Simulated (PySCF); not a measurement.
Isomers of C3H10N2O2Si2.

All values: PBE0/pcSseg-1 (PySCF) at GFN2-xTB geometries, gas phase, one conformer each.

Task: Rank by the lowest Hirshfeld charge on any atom, highest value first.
A. `[CH3:1][O:2][C@@H:3]([C:4]#[N:5])[Si@H:6]([NH2:7])[O:8][SiH3:9]` with C1–O2–C3–C4 66°, O2–C3–Si6–N7 -57°, C3–Si6–N7–H 41° and -177°, C3–Si6–O8–Si9 80°
B. `[CH3:1]/[C:2]([CH:3]=[O:4])=[N:5]\[NH:6][SiH2:7][O:8][SiH3:9]` with C1–C2–C3–O4 0°, C2–N5–N6–Si7 180°, N5–N6–Si7–O8 180°, N6–Si7–O8–Si9 180°
C. `[NH2:1][Si@@H:2]1[CH2:3][O:4][C@@H:5]([CH:6]=[O:7])[SiH2:8][NH:9]1` with H–N1–Si2–C3 42° and -175°, O4–C5–C6–O7 -167°, N1–Si2–C3–O4 -157°, Si2–C3–O4–C5 72°, C3–O4–C5–C6 165°, O4–C5–Si8–N9 46°

Result: B (-0.301 e), A (-0.313 e), C (-0.342 e).

Task: Rank by the highest Hirshfeld charge on any atom, lowest value first.
A. `[CH2:1]=[N:2][SiH2:3][Si@H:4]([O:5][CH3:6])[C:7]([NH2:8])=[O:9]` with C1–N2–Si3–Si4 -113°, N2–Si3–Si4–O5 -49°, Si3–Si4–O5–C6 55°, Si3–Si4–C7–N8 117°, Si4–C7–N8–H 4° and 179°
B. `[CH3:1][O:2][C@@H:3]([C:4]#[N:5])[Si@H:6]([NH2:7])[O:8][SiH3:9]` with C1–O2–C3–C4 66°, O2–C3–Si6–N7 -57°, C3–Si6–N7–H 41° and -177°, C3–Si6–O8–Si9 80°
C. `[NH2:1][Si@@H:2]1[CH2:3][O:4][C@@H:5]([CH:6]=[O:7])[SiH2:8][NH:9]1` with H–N1–Si2–C3 42° and -175°, O4–C5–C6–O7 -167°, N1–Si2–C3–O4 -157°, Si2–C3–O4–C5 72°, C3–O4–C5–C6 165°, O4–C5–Si8–N9 46°

Result: A (+0.328 e), C (+0.412 e), B (+0.453 e).

Task: Rank by the highest IAO charge on any atom, highest value first.
A. `[CH2:1]=[N:2][SiH2:3][Si@H:4]([O:5][CH3:6])[C:7]([NH2:8])=[O:9]` with C1–N2–Si3–Si4 -113°, N2–Si3–Si4–O5 -49°, Si3–Si4–O5–C6 55°, Si3–Si4–C7–N8 117°, Si4–C7–N8–H 4° and 179°
B. `[CH3:1][O:2][C@@H:3]([C:4]#[N:5])[Si@H:6]([NH2:7])[O:8][SiH3:9]` with C1–O2–C3–C4 66°, O2–C3–Si6–N7 -57°, C3–Si6–N7–H 41° and -177°, C3–Si6–O8–Si9 80°
C. `[CH3:1]/[C:2]([CH:3]=[O:4])=[N:5]\[NH:6][SiH2:7][O:8][SiH3:9]` with C1–C2–C3–O4 0°, C2–N5–N6–Si7 180°, N5–N6–Si7–O8 180°, N6–Si7–O8–Si9 180°
D. `[NH2:1][Si@@H:2]1[CH2:3][O:4][C@@H:5]([CH:6]=[O:7])[SiH2:8][NH:9]1` with H–N1–Si2–C3 42° and -175°, O4–C5–C6–O7 -167°, N1–Si2–C3–O4 -157°, Si2–C3–O4–C5 72°, C3–O4–C5–C6 165°, O4–C5–Si8–N9 46°

Result: B (+1.285 e), C (+1.169 e), D (+1.117 e), A (+0.815 e).

All values together:

```
                        SMILES  μ (D)  HOMO (eV)  LUMO (eV)  lowest IAO charge (e)  highest IAO charge (e)  lowest Hirshfeld charge (e)  highest Hirshfeld charge (e)
     C/C(C=O)=N\N[SiH2]O[SiH3]   5.29      -7.01      -1.47             -0.892 (O)             +1.169 (Si)                   -0.301 (O)                   +0.454 (Si)
 CO[C@@H](C#N)[Si@H](N)O[SiH3]   2.93      -7.77      -0.07             -0.886 (O)             +1.285 (Si)                   -0.313 (N)                   +0.453 (Si)
     C=N[SiH2][Si@H](OC)C(N)=O   3.83      -6.76      -1.13             -0.647 (O)             +0.815 (Si)                   -0.307 (O)                   +0.328 (Si)
N[Si@@H]1CO[C@@H](C=O)[SiH2]N1   4.30      -6.76      -0.65             -0.957 (N)             +1.117 (Si)                   -0.342 (N)                   +0.412 (Si)
```

Conformers: `[CH3:1]/[C:2]([CH:3]=[O:4])=[N:5]\[NH:6][SiH2:7][O:8][SiH3:9]` with C1–C2–C3–O4 0°, C2–N5–N6–Si7 180°, N5–N6–Si7–O8 180°, N6–Si7–O8–Si9 180°; `[CH3:1][O:2][C@@H:3]([C:4]#[N:5])[Si@H:6]([NH2:7])[O:8][SiH3:9]` with C1–O2–C3–C4 66°, O2–C3–Si6–N7 -57°, C3–Si6–N7–H 41° and -177°, C3–Si6–O8–Si9 80°; `[CH2:1]=[N:2][SiH2:3][Si@H:4]([O:5][CH3:6])[C:7]([NH2:8])=[O:9]` with C1–N2–Si3–Si4 -113°, N2–Si3–Si4–O5 -49°, Si3–Si4–O5–C6 55°, Si3–Si4–C7–N8 117°, Si4–C7–N8–H 4° and 179°; `[NH2:1][Si@@H:2]1[CH2:3][O:4][C@@H:5]([CH:6]=[O:7])[SiH2:8][NH:9]1` with H–N1–Si2–C3 42° and -175°, O4–C5–C6–O7 -167°, N1–Si2–C3–O4 -157°, Si2–C3–O4–C5 72°, C3–O4–C5–C6 165°, O4–C5–Si8–N9 46°.

Time and hardware: 4 timed runs behind this (PBE0/pcSseg-1 NMR shielding; inputs of 19 atoms) took 68 s to 1.9 min of wall time each, on one thread of Arm Neoverse N1 or Arm Neoverse V1. The hosts were shared, so the times are rough.
